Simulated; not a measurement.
Species: Cd3+. Configuration: [Kr] 4d9 (the NIST ground configuration). Method: scalar-relativistic Kohn-Sham, r2SCAN, spin-polarised, spherical densities, finite nucleus; open shells are filled with parallel spins first (spin-orbit coupling, left out, can overturn this in heavy ions); meta-GGA in the generalised Kohn-Sham scheme; Fermi nuclear charge, rms radius 4.6087 fm; computed with a radial shooting solver on a logarithmic mesh with Libxc functionals.

Radial electron density D(r) = 4 pi r^2 rho(r):

| r (bohr) | D(r) (e/bohr) | spin D(r) |
|---|---|---|
| 0.001836 | 3.877 | -0.0000209 |
| 0.00212 | 4.941 | -0.0000266 |
| 0.002429 | 6.188 | -0.0000332 |
| 0.002806 | 7.816 | -0.0000419 |
| 0.003214 | 9.695 | -0.0000518 |
| 0.003712 | 12.10 | -0.0000646 |
| 0.004253 | 14.82 | -0.0000788 |
| 0.004912 | 18.22 | -0.0000966 |
| 0.005627 | 21.95 | -0.000116 |
| 0.006499 | 26.44 | -0.000139 |
| 0.007505 | 31.44 | -0.000164 |
| 0.008599 | 36.54 | -0.000190 |
| 0.00993 | 42.15 | -0.000218 |
| 0.01138 | 47.40 | -0.000243 |
| 0.01314 | 52.57 | -0.000268 |
| 0.01505 | 56.71 | -0.000287 |
| 0.01739 | 59.89 | -0.000299 |
| 0.01992 | 61.46 | -0.000301 |
| 0.023 | 61.43 | -0.000284 |
| 0.02635 | 59.94 | -0.000233 |
| 0.03044 | 57.35 | -0.000105 |
| 0.03487 | 54.78 | 0.000169 |
| 0.04027 | 53.10 | 0.000794 |
| 0.04651 | 53.66 | 0.00211 |
| 0.05328 | 56.86 | 0.00455 |
| 0.06154 | 62.84 | 0.00941 |
| 0.0705 | 69.65 | 0.0175 |
| 0.08142 | 75.80 | 0.0316 |
| 0.09328 | 78.32 | 0.0521 |
| 0.1077 | 76.00 | 0.0833 |
| 0.1234 | 69.55 | 0.122 |
| 0.1425 | 60.87 | 0.171 |
| 0.1633 | 54.54 | 0.217 |
| 0.1886 | 52.86 | 0.255 |
| 0.2178 | 56.47 | 0.266 |
| 0.2495 | 61.48 | 0.240 |
| 0.2882 | 63.34 | 0.171 |
| 0.3302 | 58.53 | 0.0854 |
| 0.3813 | 47.00 | 0.00978 |
| 0.4369 | 33.93 | -0.00267 |
| 0.5045 | 23.00 | 0.0867 |
| 0.578 | 18.19 | 0.274 |
| 0.6675 | 18.16 | 0.551 |
| 0.7648 | 19.87 | 0.807 |
| 0.8832 | 20.25 | 0.984 |
| 1.012 | 18.14 | 1.01 |
| 1.169 | 14.06 | 0.890 |
| 1.35 | 9.549 | 0.686 |
| 1.546 | 5.928 | 0.471 |
| 1.786 | 3.200 | 0.274 |
| 2.046 | 1.606 | 0.142 |
| 2.363 | 0.6820 | 0.0595 |
| 2.707 | 0.2635 | 0.0217 |
| 3.126 | 0.08014 | 0.00594 |
| 3.582 | 0.02117 | 0.00134 |
| 4.137 | 0.003995 | 0.000199 |
| 4.739 | 0.0006237 | 0.0000219 |

D(r) has 4 maxima, at r = 0.0214, 0.0940, 0.281, 0.842 bohr, and minima at 0.0419, 0.183, 0.616 bohr, inside which lie 2.00, 11.15, 28.94 electrons.

Run time: the run behind this took 0.11 s on one thread (processor not recorded).
